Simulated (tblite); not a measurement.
C3H11N3O2Si2.
Atom-mapped SMILES: `[CH3:1][C:2](=[O:3])[NH:4][Si@@H:5]1[NH:6][CH2:7][Si@H:8]([OH:9])[NH:10]1` (hydrogens: H11, H12, H13 on C1; H14 on N4; H15 on Si5; H16 on N6; H17, H18 on C7; H19 on Si8; H20 on O9; H21 on N10)

Structure used (GFN2-xTB), in Å, numbered top down from 1:
```xyz
21
C3H11N3O2Si2 angstrom
C      3.8253    0.1287    0.1166
C      2.4156   -0.3831    0.2724
O      2.1234   -1.5656    0.3047
N      1.4325    0.5176    0.3825
Si    -0.1099   -0.2782    0.6317
N     -0.6856   -1.0641   -0.7629
C     -2.1079   -0.9763   -1.0367
Si    -2.8042    0.4664   -0.0046
O     -3.5634    1.6416   -0.8330
N     -1.3096    0.9752    0.6741
H      4.5174   -0.7082    0.0922
H      4.0754    0.7847    0.9481
H      3.9108    0.6945   -0.8091
H      1.6304    1.5023    0.3449
H     -0.0509   -0.9841    1.9128
H     -0.2360   -1.8904   -1.1237
H     -2.6128   -1.9111   -0.7721
H     -2.2588   -0.8368   -2.1120
H     -3.8341    0.0604    0.9419
H     -3.0978    2.1352   -1.5050
H     -1.2688    1.7085    1.3575
```

Level: GFN2-xTB in tblite, geometry and Hessian alike; calculated harmonic values, unscaled, isolated species. This tight-binding method is rough: wavenumbers can miss measured ones by several per cent, in bad cases by 10 to 20. Modes of hydrogen on silicon can be 10 to 20 % off. One conformer, not necessarily the lowest.

Harmonic wavenumbers (cm⁻¹): 42.1, 67.4, 69.1, 85.3, 109.2, 124.3, 155.9, 191.0, 229.8, 247.5, 289.9, 342.2, 372.6, 422.8, 440.5, 493.7, 531.6, 573.2, 586.5, 604.0, 651.5, 664.5, 705.9, 755.6, 780.9, 801.3, 808.6, 835.3, 896.3, 901.6, 940.7, 961.1, 996.5, 1003.2, 1126.2, 1132.7, 1170.4, 1174.8, 1199.3, 1353.1, 1366.7, 1413.3, 1457.9, 1466.9, 1497.5, 1703.6, 2253.7, 2312.1, 2893.7, 2929.6, 3020.4, 3024.8, 3059.8, 3461.3, 3487.8, 3527.0, 3647.1.

A = 2734, B = 495.5, C = 458.2 MHz; mass 177.039 u (most abundant isotopes); point group C1, symmetry number 1.

**Question.** Zero-point energy?

**Answer.** ½Σν̃ = 33681 cm⁻¹ = 96.30 kcal/mol.

**Question.** What is S at 350 K and 1 bar for an ideal gas of classical rigid rotors and harmonic oscillators?

**Answer.** Translation 42.24, rotation 31.11, vibration 50.65: S = 124.0 cal/(mol K).

**Question.** And Cp and H(350 K) − H(0)?

**Answer.** Cp = 56.63 cal/(mol K), of which vibrations give 48.68 (their classical limit is 57 R = 113.3); H(350 K) − H(0) = 11.83 kcal/mol without the zero-point energy, 9.05 from vibrations.

**Question.** Which modes carry the vibrational entropy at 350 K?

**Answer.** 42.1 cm⁻¹: 5.48; 67.4 cm⁻¹: 4.54; 69.1 cm⁻¹: 4.49; 85.3 cm⁻¹: 4.08; 109.2 cm⁻¹: 3.60; 124.3 cm⁻¹: 3.34 cal/(mol K); the other 51 give 25.12 together.

**Question.** Blend soft modes into free rotors: weight 1/[1 + (100 cm⁻¹/ν̃)⁴] for the oscillator and the rest for a rotor with moment μB/(μ + B), μ = h/(8π²ν), B = 10⁻⁴⁴ kg m². What vibrational entropy results?

**Answer.** 46.18 cal/(mol K) in place of 50.65, which changes −T·S at 350 K by +1.57 kcal/mol.

**Question.** How do the functions run with temperature in this model?

**Answer.** 
```
 T (K)  S (cal/(mol K))  Cp (cal/(mol K))  H − H(0) (kcal/mol)  G − H(0) (kcal/mol)  ln q(vib)
    50             63.0              16.5                 0.57                -2.58       0.84
   100             76.9              24.3                 1.60                -6.09       2.77
298.15            115.4              50.6                 9.05               -25.36      10.53
373.15            127.7              59.1                13.17               -34.48      13.34
   500            146.7              70.6                21.44               -51.91      17.91
   750            178.4              85.4                41.09               -92.68      26.23
  1000            204.3              94.8                63.69              -140.62      33.65
```

q(vib) and H(0) count from the zero-point level.

Hindered rotation and anharmonicity are outside this model. Other conformers, if any are populated, would add a mixing term that is left out. The structure is chiral; the term R ln 2 for an equal mix with its mirror image is left out.

Timing: the GFN2-xTB harmonic vibrations run behind this (21 atoms in its input) took 2 s of wall time on one thread of Arm Neoverse N1, with a peak memory of 0.18 GiB. The host was shared, so the time is rough.
